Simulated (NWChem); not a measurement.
# C2H4BNO2; SMILES NB1OC=CO1

```xyz
10

N      0.0000     0.0000    -2.0777
B      0.0000     0.0000    -0.6787
O      0.0000    -1.1396     0.1178
C      0.0000    -0.6699     1.4041
C      0.0000     0.6699     1.4041
O      0.0000     1.1396     0.1178
H      0.0000     0.8523    -2.6171
H      0.0000    -0.8523    -2.6171
H      0.0000    -1.3903     2.2189
H      0.0000     1.3903     2.2189
```
Atoms are numbered in this order, from 1.

Computed with NWChem. Coordinates come from a PBE0/def2-SVP optimisation. Total energies of different functionals are on different scales.

```csv
level,energy (Ha),highest occupied level (eV),orbital gap (eV),dipole (D),relative time
PBE/def2-TZVP,-308.5443,-4.99,4.96,0.70,1
B3LYP/def2-TZVP,-308.9109,-5.99,6.56,0.55,1
CAM-B3LYP/def2-TZVP,-308.7799,-7.55,9.21,0.47,20
PW6B95/def2-TZVP,-309.2784,-6.30,7.15,0.53,1
"LDA (Slater exchange, VWN5)/def2-TZVP",-306.4249,-5.21,4.91,0.67,1
```

The last column is a rough cost ratio, cheapest run = 1.
